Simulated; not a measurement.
Polarisabilities and homonuclear dispersion coefficients (atomic units). All-electron calculation, scalar-relativistic Kohn-Sham, LDA (Slater exchange, Perdew-Wang correlation), spin-polarised, spherical densities, finite nucleus; open shells are filled with parallel spins first (spin-orbit coupling, left out, can overturn this in heavy ions); Fermi nuclear charge, rms radius of each element as measured or else 0.836 A^(1/3) + 0.57 fm. Program: a radial shooting solver on a logarithmic mesh with Libxc functionals. Response by self-consistent Sternheimer equations with the Hartree and adiabatic LDA kernel, the relativistic mass of each level held fixed and spin-orbit coupling left out. For heavy and open-shell atoms this level of theory can miss by tens of per cent. "Uncoupled" leaves out the induced potential. Quadrupole and octupole values are given only where no p, d or f shell is open.

species  configuration  alpha1 (bohr^3)  alpha1, uncoupled  alpha2 (bohr^5)  alpha3 (bohr^7)     C6      C8  recommended alpha1
K+                [Ar]            5.743              8.879            18.18            122.9  24.69   432.7                   -
Rn+           [Hg] 6p5            22.45              37.28                -                -  229.6       -                   -
Bk        [Rn] 5f9 7s2            123.8              236.2                -                -   1816       -          125 +/- 25
K             [Ar] 4s1            255.3              296.2             5679           179500   3229  419000       289.7 +/- 0.3
Cu       [Ar] 3d10 4s1            39.11              59.55            391.8             5788  249.7   11490        46.5 +/- 0.5
Cd3+          [Kr] 4d9            3.840              5.754                -                -  17.27       -                   -
Ge3+     [Ar] 3d10 4s1            5.645              7.559            10.82            46.10  13.65   167.7                   -

Recommended values: Schwerdtfeger and Nagle, table of static dipole polarisabilities (2023 update), measured or computed.

Run times: 7 timed runs behind this took 0.39 to 2.7 s of wall time each (median 0.75 s), on one thread (processor not recorded).
